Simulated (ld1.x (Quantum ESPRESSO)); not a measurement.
**Pt (Z = 78) PAW: all-electron and pseudo phase curves**

| Property | Result |
| --- | --- |
| Element | Pt |
| Generator | ld1.x (Quantum ESPRESSO) 7.5 |
| Type | PAW |
| Functional | LDA (PZ) |
| Relativity | scalar-relativistic |
| Frozen core | [Xe] 4f14 |
| Valence charge | 10 |
| Reference configuration | 5d9 6s0 6p1 |
| Partial waves | 6s (bound, empty): rcut 1.70, rcutus 1.95 bohr; 6s channel at 1.35 Ry: rcut 1.70, rcutus 1.95 bohr; 6p (bound): rcut 2.20, rcutus 2.75 bohr; 6p channel at 1.3 Ry: rcut 2.20, rcutus 2.75 bohr; 5d (bound): rcut 1.75, rcutus 2.00 bohr; 5d channel at -0.05 Ry: rcut 1.75, rcutus 2.00 bohr; 5f channel at 0.3 Ry: rcut 2.20, rcutus 2.35 bohr; 5f channel at 2.7 Ry: rcut 2.20, rcutus 2.35 bohr |
| Local potential | all-electron potential smoothed inside 1.80 bohr (lloc = -1) |
| Core correction | Bessel-smoothed model core, default radius (core density twice the valence density) |
| Augmentation charge | BESSEL, radius 1.55 bohr |

The phase is arctan(r·u′/u) with u = r·R(r), unwrapped; energies in Ry, scanned from -3 to 5 Ry. A pole is an energy at which the radial function vanishes at the test radius. The pseudo phase is shifted by a multiple of π to meet the all-electron one at the reference energy, and phase errors are pseudo minus all-electron; the curves can meet again beyond the range given. Levels narrower than the energy grid can be missing from the lists of poles.

```
channel  radius (bohr)  reference energy (Ry)  poles, all-electron  poles, pseudo  unbroken range about the reference energy with phases within 0.05 rad  phase error 1 Ry above the reference energy (rad)
      s           3.00                  -0.55                 0.55           0.54                                                              below 2.8                                             -0.001
      p           3.00                  -0.15                 1.85     1.82, 1.94                                                              below 1.9                                             -0.000
      d           3.00                  -0.61          -0.42, 4.15    -0.42, 4.13                                                        the whole range                                             -0.000
      f           3.00                   0.30                 2.83     2.83, 3.82                                                              below 3.7                                             -0.001
```

The ghost test of this file was not conclusive. Its overlap operator is not positive definite in a basis up to 400 Ry (lowest eigenvalue s -0.06), so the file is unfit for use: the generalised eigenproblem breaks down once the basis is large enough, and its test numbers describe a broken file.

Phases in the f channel:

| E (Ry) | all-electron | pseudo |
| --- | --- | --- |
| -3.00 | 1.399 | 1.399 |
| -2.52 | 1.387 | 1.387 |
| -2.04 | 1.373 | 1.373 |
| -1.56 | 1.354 | 1.354 |
| -1.08 | 1.329 | 1.329 |
| -0.60 | 1.294 | 1.294 |
| -0.12 | 1.239 | 1.239 |
| 0.36 | 1.140 | 1.140 |
| 0.84 | 0.900 | 0.900 |
| 1.32 | 0.011 | 0.011 |
| 1.80 | -1.108 | -1.109 |
| 2.28 | -1.423 | -1.423 |
| 2.76 | -1.556 | -1.556 |
| 3.24 | -1.647 | -1.649 |
| 3.72 | -1.744 | -1.869 |
| 4.20 | -1.907 | -4.962 |
| 4.68 | -2.455 | -5.248 |

The run behind this took 1.3 s on one thread (processor not recorded).
